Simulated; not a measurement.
Computed with an electronic-structure code on PBE0-D4/def2-TZVP structures; ΔE is electronic, products minus reactants. CCSD(T)/CBS adds triple-zeta CCSD(T) − MP2 to the extrapolated MP2 energy (def2 sets, frozen cores). DFT in def2-TZVPP. Elements past krypton have def2 core potentials. For Te outer-core shells are correlated without core-valence functions, which leaves a few kJ/mol of doubt a bond. Scalar relativity is left out up to krypton. One conformer a species, not always the lowest.

`B[TeH]` + `O[SiH2][Zn][SiH3]` → `[BH2][Zn][SiH3]` + `O[SiH2][TeH]`  (redistribution)

`B[TeH]`:

Z-matrix (Å, degrees):
```
B
Te 1 2.099
H 1 1.189 2 120.6
H 1 1.191 2 116.2 3 -180.0
H 2 1.659 1 96.2 3 -0.0
```

`O[SiH2][Zn][SiH3]`:

Cartesian coordinates in Å:
```
O -2.619 1.283 0.978
Si -1.121 0.879 1.583
Zn 0.366 -0.081 -0.061
Si 1.835 -1.031 -1.705
H -3.140 0.576 0.598
H -1.272 -0.026 2.768
H -0.583 2.163 2.110
H 1.104 -1.438 -2.941
H 2.531 -2.250 -1.199
H 2.899 -0.075 -2.131
```

`[BH2][Zn][SiH3]`:

Cartesian coordinates in Å:
```
B 0.089 0.611 -2.481
Zn 0.015 0.109 -0.453
Si -0.068 -0.461 1.872
H -0.898 0.787 -3.141
H 1.122 0.746 -3.076
H 0.783 0.437 2.709
H -1.449 -0.375 2.434
H 0.406 -1.853 2.136
```

`O[SiH2][TeH]`:

Cartesian coordinates in Å:
```
O 0.258 1.533 0.638
Si 0.384 0.274 -0.411
Te 0.153 -1.961 0.683
H -0.445 1.496 1.289
H -0.650 0.327 -1.474
H 1.746 0.369 -0.979
H -1.446 -2.036 0.255
```

CCSD(T)/CBS gives +11.2 kcal/mol.

Task: Another level gave +14.1 kcal/mol. Which?
A. ωB97M-V/def2-TZVPP
B. r2SCAN/def2-TZVPP
C. HF/def2-TZVPP
D. PBE-D4/def2-TZVPP

Result: D. PBE-D4 14.1, r2SCAN 12.8, HF/def2-TZVPP 8.7, ωB97M-V 10.5 kcal/mol.

Largest T1 diagnostic among the species: 0.015.

From PBE to PBE0 (25 % exact exchange), in def2-TZVPP and without D4, ΔE moves by −1.6 kcal/mol. In def2-TZVPP, CCSD(T) changes the Hartree–Fock value by +3.1 kcal/mol (the triples alone add +0.8 kcal/mol) and MP2 by +2.2 kcal/mol.

Wall times of runs on species here (5 to 10 atoms): PBE-D4/def2-TZVPP single point (4 runs), 1.2 to 3 s each on 2 to 4 threads; B97M-V/def2-TZVPP single point (3 runs), 4 to 11 s each on 2 threads; PBE0-D4/def2-TZVP relaxation (4 runs), 7 to 32 s each on 2 to 4 threads; PBE0-D4/def2-TZVP vibrational analysis (3 runs), 26 s to 1.9 min each on 2 threads. They ran on Arm Neoverse V1 or Intel Xeon Platinum 8375C. The hosts were shared, so the times are rough. The program was a development build.
